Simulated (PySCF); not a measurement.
Ga(Cl)(OH)2(SH2) (ClGaH4O2S), SMILES S.[OH][Ga]([OH])[Cl] (of its parts, which are bonded in the computed structure), neutral, multiplicity 1.

The structure is a stationary point at B3LYP-D3(BJ)/def2-SVP. The structure was generated by enumeration; whether it is a known compound was not checked. One conformer was computed; it need not be the lowest.

The numbers are results of B3LYP-D3(BJ)/def2-SVP (PySCF), not measurements.

Frequencies are harmonic and unscaled.

Computed vibrational spectrum:
| mode | ν (cm⁻¹) | IR (km/mol) | moving atoms (share of kinetic energy) |
|---|---|---|---|
| 1 | 37 | 0.3 | O 54 %, H 31 %, S 9 % |
| 2 | 67 | 8.2 | Cl 36 %, S 33 %, O 16 %, Ga 12 % |
| 3 | 123 | 0.2 | H 47 %, O 24 %, Cl 19 %, Ga 9 % |
| 4 | 127 | 20.2 | S 48 %, H 26 %, Ga 14 %, O 10 % |
| 5 | 154 | 12.7 | H 60 %, O 14 %, Ga 11 %, S 10 % |
| 6 | 169 | 14.1 | O 59 %, H 17 %, S 11 %, Ga 9 % |
| 7 | 183 | 37.8 | H 70 %, O 21 % |
| 8 | 196 | 88.6 | O 57 %, Ga 37 % |
| 9 | 238 | 102.7 | H 74 %, S 17 % |
| 10 | 388 | 76.2 | Cl 58 %, H 22 %, Ga 15 % |
| 11 | 427 | 45.3 | H 67 %, Cl 12 %, Ga 11 % |
| 12 | 447 | 0.1 | H 92 % |
| 13 | 661 | 54.5 | O 84 %, Ga 13 % |
| 14 | 708 | 127.5 | O 75 %, Ga 23 % |
| 15 | 808 | 49.7 | H 91 % |
| 16 | 841 | 143.9 | H 90 %, O 9 % |
| 17 | 1192 | 0.0 | H 97 % |
| 18 | 2660 | 10.1 | H 97 % |
| 19 | 2680 | 12.4 | H 97 % |
| 20 | 3852 | 97.6 | H 94 % |
| 21 | 3852 | 21.2 | H 94 % |
